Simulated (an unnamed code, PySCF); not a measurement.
N-dimethylsilylethanamine (C₄H₁₃NSi), SMILES C(N[SiH](C)C)C.

Geometry: PBE0-D3(BJ)/def2-SVP. Other conformers were not sampled.

Vertical ionisation energy (IE) and electron affinity (EA) in eV. Rows of orbital energies are one-electron estimates. Where ΔSCF, EOM or ADC give a negative EA the extra electron is unbound and the value depends on the basis.

```
level                                                                  IE     EA
-------------------------------------------------------------------  ----  -----
−ε(HOMO), −ε(LUMO), ωB97X/def2-TZVP (PySCF)                          8.83  -2.84
−ε(HOMO), −ε(LUMO), PBE/def2-TZVP (PySCF)                            5.09  -0.12
ΔSCF, PBE0/def2-SVPD (unnamed code), final states of multiplicity 2 and 2  8.30  -1.63
ΔSCF, PBE/def2-SVPD (unnamed code), final states of multiplicity 2 and 2   8.10  -1.40
```

What vertical singlet–triplet gap does ΔSCF give with PBE0/def2-SVPD (unnamed code) and with PBE/def2-SVPD (unnamed code)? (An estimate is asked for; the answer gives what the named calculation found.)

5.56 and 5.25 eV (triplet above singlet where positive).
